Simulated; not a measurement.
Values are calculated unless marked as measured or tabulated.
Po20+, configuration [Kr] 4d10 4f14 5s2 5p2.

Code: a radial shooting solver on a logarithmic mesh with Libxc functionals. Model: scalar-relativistic Kohn-Sham, PBE, spin-polarised, spherical densities, finite nucleus; open shells are filled with parallel spins first (spin-orbit coupling, left out, can overturn this in heavy ions); Fermi nuclear charge, rms radius 5.5628 fm.

Energy parts (eV):
| part | energy |
|---|---|
| total | -599634.88 |
| kinetic | 682559.82 |
| electron-nucleus | -1470193.98 |
| Hartree | 198484.46 |
| exchange-correlation | -10485.17 |

Orbitals (lengths in bohr, moments of r in powers of bohr):
orbital  occ.  eigenvalue (eV)  <1/r>
1s up       1        -93689.09  105.2
1s down     1        -93688.61  105.2
2s up       1        -17297.54  24.73
2s down     1        -17297.30  24.73
2p up       3        -14831.40  21.54
2p down     3        -14831.01  21.54
3s up       1        -4545.855  9.169
3s down     1        -4545.561  9.169
3p up       3        -3843.070  8.249
3p down     3        -3842.736  8.249
3d up       5        -3147.772  7.728
3d down     5        -3147.442  7.728
4s up       1        -1401.962  3.976
4s down     1        -1401.379  3.976
4p up       3        -1170.432  3.568
4p down     3        -1169.785  3.570
4d up       5        -908.9827  3.226
4d down     5        -908.2041  3.229
4f up       7        -621.5952  2.881
4f down     7        -620.6487  2.887
5s up       1        -588.4606  1.854
5s down     1        -584.2738  1.859
5p up       2        -511.1373  1.674
5p down     0        -506.7667  1.675

The highest occupied level is 5p up at -511.14 eV. The density falls to 0.001 e/bohr^3 at r = 1.70 bohr. Spin moment in Bohr magnetons: 2. For comparison, the ionisation energy in NIST's Atomic Spectra Database is 560 eV (theoretical). In exact Kohn-Sham theory the highest level is minus the ionisation energy; the functional's error, spin-orbit coupling or QED terms that a run lacks, the filling of open shells and the uncertainty of a tabulated value can all part the two. The spin density at the nucleus is -27.85 e/bohr^3 (1s -10.55, 2s 3.06, 3s 4.15, 4s 0.46, 5s -24.98). The electron density at the nucleus is 3.489e+06 e/bohr^3 (large components only). Summed over all electrons, <r^2> = 9.403 bohr^2, which gives a Langevin (diamagnetic) susceptibility term of -7.45 x 10^-6 cm^3/mol.

Cost: the calculation behind this took 0.26 s of wall time on one thread (processor not recorded).
